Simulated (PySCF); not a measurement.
## Do core-level shifts follow atomic charges?

C3H11FSi2.
Geometry (PBE0-D3(BJ)/def2-SVP, Å), atoms numbered from 1 in this order:
```xyz
17
C3H11FSi2 angstrom
C      1.204   -1.309   -0.533
C      0.352   -1.056    0.690
F     -0.636   -2.034    0.735
C     -0.322    0.312    0.745
Si    -1.848    0.430   -0.384
Si     0.848    1.773    0.472
H      2.085   -0.650   -0.545
H      1.559   -2.350   -0.526
H      0.633   -1.144   -1.459
H      0.966   -1.197    1.598
H     -0.725    0.456    1.765
H     -2.234    1.872   -0.495
H     -1.539   -0.071   -1.757
H     -3.007   -0.324    0.172
H      1.168    1.949   -0.978
H      0.199    3.018    0.977
H      2.132    1.556    1.212
```

Binding energies: delta-SCF UKS SCAN, pcX-2 on the ionised atom, pcseg-1 elsewhere, spin-free X2C (PySCF). Charges: PBE0/pcSseg-1 ground-state density, for the ionised atom.

```tsv
atom	environment	C 1s (eV)	Mulliken (e)	IAO (e)	Hirshfeld (e)	ESP (e)
C4	sp3 carbon bound to silicon	290.10	-0.823	-0.668	-0.201	-0.363
C1	methyl carbon	290.91	-0.291	-0.427	-0.124	-0.397
C2	sp3 C–F carbon	293.06	+0.185	+0.196	+0.067	+0.376
```

**Question.** Give the correlation coefficient and slope of binding energy on charge for each scheme.

**Answer.** IAO: r = 1.00, slope 3.4 eV per e; Hirshfeld: r = 1.00, slope 11.1 eV per e; Mulliken: r = 0.96, slope 2.9 eV per e; ESP: r = 0.95, slope 3.3 eV per e. On 3 points no scheme stands out.

**Question.** The point-charge model writes a binding energy as kq + V + constant, with V the potential of the other atoms' charges at the site. What does it give with the ESP charges?

**Answer.** V = Σ 14.40 eV Å × q/r over all other atoms: +5.57 eV at C4, +6.08 eV at C1, -5.27 eV at C2. Fitting binding energy − V to q gives k = 18.0 eV per e and leaves an rms residual of 0.38 eV, against 0.38 eV for the fit on q alone. The model has no term for differences in relaxation between sites.

Isolated species at its PBE0-D3(BJ)/def2-SVP geometry (one conformer only).

Cost: of two timed runs behind this (inputs of 17 atoms), the shorter needed 23 s of wall time and the longer 1.9 min, on one thread (processor not recorded). Of these: PBE0/pcSseg-1 NMR shielding, 23 s.
